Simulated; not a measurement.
Reactions of CH5BOS, SMILES `CSBO`.

Gas-phase electronic energies from the program, PBE0-D4/def2-TZVP geometries. CCSD(T)/CBS is the MP2 limit (def2-TZVPP, def2-QZVPP) plus CCSD(T) − MP2 in def2-TZVPP, frozen cores. This one scheme is used for every species. Double bonds are as drawn, so ΔE can hold a change between cis and trans. Functionals use def2-TZVPP. For Br outer-core shells are correlated without core-valence functions, which leaves a few kJ/mol of doubt a bond. Scalar relativity is left out up to krypton. One conformer a species, not always the lowest.

```tsv
reaction	PBE0-D4 (kJ/mol)	B2PLYP (kJ/mol)	ωB97X-V (kJ/mol)	CCSD(T)/CBS(def2) (kJ/mol)
`CSBO` + `CC(=N)S` → `CC(=N)SBO` + CH₃SH	8	8	7	7
`CSBO` + `O[SiH3]` → `CSBO[SiH3]` + H₂O	-3	0	-1	-7
`CSBO` + `[SiH3]S` → `OBS[SiH3]` + CH₃SH	4	6	6	5
`CSBO` + `CC[SiH](F)[AlH2]` → `CCBSC` + `O[SiH](F)[AlH2]`	10	5	6	3
`CSBO` + `C=CS` → `C=CSBO` + CH₃SH	5	5	5	4
`CSBO` + `C/N=C(\C)[SiH3]` → `C/N=C(\C)BO` + `CS[SiH3]`	-3	-4	-5	-5
`CSBO` + `F[CH2][Al]([SiH3])[SiH3]` → `O[BH][Al]([SiH3])[SiH3]` + `CSCF`	114	120	115	117
`CSBO` + `CCS` → `CC(S)BO` + CH₃SH	73	74	71	69
`CSBO` + `N=C(O)Cl` → `COC(=N)Cl` + `OBS`	52	47	45	49
`CSBO` + `BCC(F)Br` → `CSB(O)F` + `BCCBr`	-206	-210	-205	-213
```

Largest T1 diagnostic: 0.015, for `O[BH][Al]([SiH3])[SiH3]`.

Wall times of runs on species here (3 to 14 atoms): PBE0-D4/def2-TZVPP single point (28 runs), 0.2 to 6.5 s each; CCSD(T)/def2-TZVPP single point (28 runs), 0.3 s to 11 min each. They ran on 2 to 4 threads of various AMD EPYC, Arm Neoverse and Intel Xeon processors (where recorded). Some hosts were shared with other jobs. The program was a development build.
